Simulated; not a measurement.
Neutral bohrium inside a hard spherical wall (all orbitals vanish at R), configuration held at [Rn] 5f14 6d5 7s2 and not refilled when levels cross. All-electron calculation, scalar-relativistic Kohn-Sham, r2SCAN, spin-unpolarised, spherical densities, finite nucleus; meta-GGA in the generalised Kohn-Sham scheme; Fermi nuclear charge, rms radius 5.97 fm (estimated from 0.836 A^(1/3) + 0.57 fm). Program: a radial shooting solver on a logarithmic mesh with Libxc functionals. Eigenvalues in eV, with the zero of energy where the potential of the charges vanishes at infinity; a dash marks a level that is unbound or too diffuse for the functional's potential to be trusted. A positive occupied level is held by the wall or, in an anion where self-interaction has pushed it up, behind a barrier. The pressure on the wall is -dE/dV.

| R (bohr) | E (hartree) | kinetic (hartree) | e(6p) | e(5f) | e(7s) | e(6d) | e(7p, empty) | e(7d, empty) | pressure (GPa) |
|---|---|---|---|---|---|---|---|---|---|
| free | -41485.0053 | 52915.444 | -44.914 | -36.939 | -7.502 | -4.480 | -0.843 | - | 0 |
| 20 | -41485.0053 | 52915.444 | -44.914 | -36.939 | -7.502 | -4.480 | -0.842 | - | < 0.0001 |
| 15 | -41485.0053 | 52915.444 | -44.914 | -36.939 | -7.502 | -4.480 | -0.834 | 1.666 | < 0.0001 |
| 12 | -41485.0052 | 52915.444 | -44.912 | -36.937 | -7.501 | -4.479 | -0.798 | 2.490 | 0.000285 |
| 10 | -41485.0051 | 52915.446 | -44.897 | -36.922 | -7.490 | -4.465 | -0.693 | 3.580 | 0.00557 |
| 8 | -41485.0027 | 52915.470 | -44.765 | -36.786 | -7.392 | -4.351 | -0.279 | 5.891 | 0.125 |
| 7 | -41484.9955 | 52915.532 | -44.492 | -36.502 | -7.177 | -4.114 | 0.330 | 8.146 | 0.627 |
| 6 | -41484.9676 | 52915.734 | -43.764 | -35.739 | -6.556 | -3.477 | 1.748 | 12.123 | 3.32 |
| 3.5 | -41483.7023 | 52921.787 | -33.467 | -24.241 | 7.785 | 7.315 | 26.717 | 56.202 | 389 |
| 3 | -41482.0364 | 52929.034 | -26.593 | -16.271 | 22.127 | 16.164 | 48.992 | 88.165 | 1340 |
| 1.5 | -41396.1328 | 53249.166 | 140.30 | 118.53 | 428.07 | 240.56 | 548.83 | 668.38 | 279000 |

Run times: 11 timed runs behind this took 0.27 to 0.31 s of wall time each (median 0.29 s), on one thread (processor not recorded).
